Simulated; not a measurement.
Reaction (cleavage of the Si–Ge bond): `FC#[C][GeH2][SiH3]` + `B[SiH2]N` → `B[SiH2]N[SiH3]` + `FC#[C][GeH3]`

Isolated molecules relaxed with PBE0-D4/def2-TZVP; ΔE leaves out vibrations. CCSD(T)/CBS adds triple-zeta CCSD(T) − MP2 to the extrapolated MP2 energy (def2 sets, frozen cores). Functionals use def2-TZVPP. For Ge outer-core shells are correlated without core-valence functions, which leaves a few kJ/mol of doubt a bond. Scalar relativity is left out up to krypton. Each species was taken in one conformer, which may not be the lowest.

Question: Is it downhill or uphill in electronic energy at CCSD(T)/CBS, and by how much? (Estimate.)

Answer: The calculation gave: Downhill: ΔE = -36.7 kJ/mol.

Question: What do these levels give: BLYP-D4, PBE, BLYP, PBE0, BHLYP, SCS-MP2/def2-QZVPP? (An estimate is asked.)

Answer: the program gave: BLYP-D4 -32.5, PBE -20.1, BLYP -29.3, PBE0 -25.6, BHLYP -41.5, SCS-MP2/def2-QZVPP -45.2 kJ/mol.

Question: What do rigid-rotor, harmonic-oscillator terms from PBE0-D4/def2-TZVP frequencies (298.15 K, 1 bar) make of the CCSD(T)/CBS value? (Estimate.)

Answer: The calculation gave: ΔZPE = -4.6 kJ/mol, ΔH = -42.3 kJ/mol, ΔS = -10 J/(mol·K), ΔG = -39.4 kJ/mol. Modes under 50 cm⁻¹ make the entropy rough.

Largest T1 diagnostic among the species: 0.013.

From BLYP to BHLYP (50 % exact exchange), in def2-TZVPP and without D4, ΔE moves by −12.2 kJ/mol. Leaving LDA and LC-ωPBE aside and taking each functional with its dispersion term where it has one, the values, not all of them listed here, spread over 20.7 kJ/mol, from BHLYP-D4 to PBE-D4. LDA lies −5.1 kJ/mol from PBE without D4. In def2-TZVPP, CCSD(T) changes the Hartree–Fock value by +13.3 kJ/mol (the triples alone add +1.4 kJ/mol) and MP2 changes it by +9.4 kJ/mol.

Wall-clock times of runs on species here (7 to 12 atoms): PBE-D4/def2-TZVPP single point (4 runs), 1.4 to 2.7 s each; LC-wPBE/def2-TZVPP single point (4 runs), 1.4 to 8 s each; BHLYP-D4/def2-TZVPP single point (4 runs), 1.6 to 9.1 s each; MP2/def2-QZVPP single point (4 runs), 10 to 25 s each; PBE0-D4/def2-TZVP relaxation (4 runs), 9 to 44 s each; PBE0-D4/def2-TZVP vibrational analysis (4 runs), 54 s to 9.3 min each. They ran on 2 to 4 threads of Arm Neoverse V1 or Intel Xeon 6975P-C (where recorded). Some hosts were shared, so the times are rough. The program was a development build.
